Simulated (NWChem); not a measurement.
```tsv
	SMILES	formula	geometry optimised at
A	[OH][AlH][OH]	AlH3O2	PBE0/def2-SVP
B	[NH2][Ge][NH2]	GeN2H4, singlet	B3LYP/6-31G* (spherical d)
C	F[SiH2]F	SiH2F2	PBE-D3(BJ)/def2-SVP
D	[SH][HfH2][SH]	HfH4S2	PBE0/def2-SVP
```

Task: Rank by lowest singlet excitation energy, lowest first, as NWChem gives it at B3LYP/def2-SVP, TDA; def2 core potentials past Kr. Flexible species stand in one conformer each, which need not be the lowest.

Result: D (4.28 eV), B (5.54 eV), A (7.08 eV), C (8.81 eV)
